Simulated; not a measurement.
Results of a calculation; reference values are marked as such.
Effect of the nuclear size on the curium ion Cm2+, [Rn] 5f8. Code: a radial shooting solver on a logarithmic mesh with Libxc functionals. Model: Dirac Kohn-Sham, PBE, spin-unpolarised, spherical densities, finite nucleus; open shells are shared between the two j in proportion to 2j + 1; Fermi nuclear charge, rms radius 5.8153 fm. The rms radius is varied about that value; shifts are against it.

| rms radius (fm) | total energy shift (eV) | density at nucleus (e/bohr^3) | 1s1/2 shift (meV) | 2s1/2 shift (meV) | 5p1/2 shift (meV) | 6s1/2 shift (meV) | 6p1/2 shift (meV) | 5f7/2 shift (meV) | 7s1/2 (empty) shift (meV) |
|---|---|---|---|---|---|---|---|---|---|
| 4.7278 | -186 | 9.871e+06 | -71100 | -12500 | -15.9 | -42.9 | -2.71 | 2.63 | -6.13 |
| 5.321 | -86.4 | 9.167e+06 | -33000 | -5810 | -7.41 | -19.9 | -1.26 | 1.22 | -2.85 |
| 5.8153 | 0 | 8.671e+06 | 0.000 | 0.000 | 0.000 | 0.000 | 0.000 | 0.000 | 0.000 |
| 6.2398 | 76.4 | 8.296e+06 | 29200 | 5140 | 6.58 | 17.6 | 1.12 | -1.08 | 2.52 |
| 6.8272 | 185 | 7.839e+06 | 70900 | 12500 | 16.0 | 42.7 | 2.72 | -2.62 | 6.11 |

Slopes of the eigenvalues against <r^2> in GHz/fm^2, as finite differences over the two radii next to the reference (eigenvalue slopes, not the field-shift constants of lines): 1s1/2 1420000, 2s1/2 249000, 5p1/2 318, 6s1/2 854, 6p1/2 54.2, 5f7/2 -52.4, 7s1/2 (empty) 122.

Timing: 5 timed runs behind this took 0.28 s of wall time each, on one thread of Arm Neoverse N1. The hosts were shared with other jobs, which can slow a run.
